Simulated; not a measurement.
A CCSD(T) single point on CH5ClNNbO (`[CH3][Nb](=[NH])([OH])[Cl]`).

```yaml
crystal:
  periodic: [false, false, false]
  atoms:
    - {symbol: C, position_ang: [-1.382777, -0.270112, -0.454140]}
    - {symbol: Nb, position_ang: [0.542839, 0.369510, 0.238766]}
    - {symbol: N, position_ang: [0.787756, -0.613375, 1.649041]}
    - {symbol: O, position_ang: [1.814311, -0.165484, -1.066089]}
    - {symbol: Cl, position_ang: [0.428830, 2.622220, 0.751245]}
    - {symbol: H, position_ang: [-1.416372, -1.346715, -0.636174]}
    - {symbol: H, position_ang: [-2.129917, -0.031165, 0.310049]}
    - {symbol: H, position_ang: [-1.639773, 0.259827, -1.378704]}
    - {symbol: H, position_ang: [1.015734, -1.161407, 2.464633]}
    - {symbol: H, position_ang: [2.062469, 0.285502, -1.875827]}
basis:
  gaussian: {orbitals: def2-SVP}
correlation: {method: ccsd_t}
```

```sh
$ dft run in.yaml --threads 4 --pin off --events-out ev --progress --plain
```

Output of the program, abridged:

```
Functional definition: HF
1165 factors; integrals over basis functions are off by at most 1.1e-3 eV
mean field evaluation 1: about -18652.8681 eV, gradient 6.2e1 eV
mean field evaluation 2: about -18652.8783 eV, gradient 6.2e1 eV
mean field evaluation 4: about -18661.0964 eV, gradient 9.7e0 eV
mean field evaluation 8: about -18661.3415 eV, gradient 3.1e-1 eV
mean field -18661.34239632 eV, -685.7916839527 hartree, gradient 3.4e-6 eV, S^2 0.000000; 0 other end points of the search recorded, 0 dependent functions left out
8 core orbitals not correlated: weight in the atoms' cores, before any rotation towards them, 1.000 or more for the frozen orbitals, at most 0.000 for the correlated occupied ones
reference -18661.34239632 eV, -685.7916839527 hartree; 20, 20 occupied and 88, 88 virtual orbitals, 1165 factors
second order -26.78255352 eV of doubles, -0.00000000 eV of singles
cycle   1  -25.63296397 eV  change     1.1e0 eV  update   2.2e-1
cycle   2  -26.62499045 eV  change   -9.9e-1 eV  update   1.2e-1
cycle   3  -26.90330312 eV  change   -2.8e-1 eV  update   3.6e-2
cycle   4  -26.91416825 eV  change   -1.1e-2 eV  update   1.3e-2
cycle   5  -26.90460814 eV  change    9.6e-3 eV  update   4.8e-3
cycle   6  -26.90650123 eV  change   -1.9e-3 eV  update   2.4e-3
cycle   7  -26.90579483 eV  change    7.1e-4 eV  update   1.2e-3
cycle   8  -26.90558675 eV  change    2.1e-4 eV  update   5.1e-4
cycle   9  -26.90583992 eV  change   -2.5e-4 eV  update   2.4e-4
cycle  10  -26.90585754 eV  change   -1.8e-5 eV  update   1.2e-4
cycle  11  -26.90571801 eV  change    1.4e-4 eV  update   4.6e-5
cycle  12  -26.90572972 eV  change   -1.2e-5 eV  update   2.2e-5
perturbative correction -1.14922489 eV, -0.0422332356 hartree
Total energy: -18689.39735093 eV, -686.8226845183 hartree
```

Run time 6.5 s (4 threads of a server CPU on a shared host); peak host memory 0.73 GiB.

The correlation energy is -28.055 eV, 4.1 % of it from (T); the T1 diagnostic reads 0.0201.
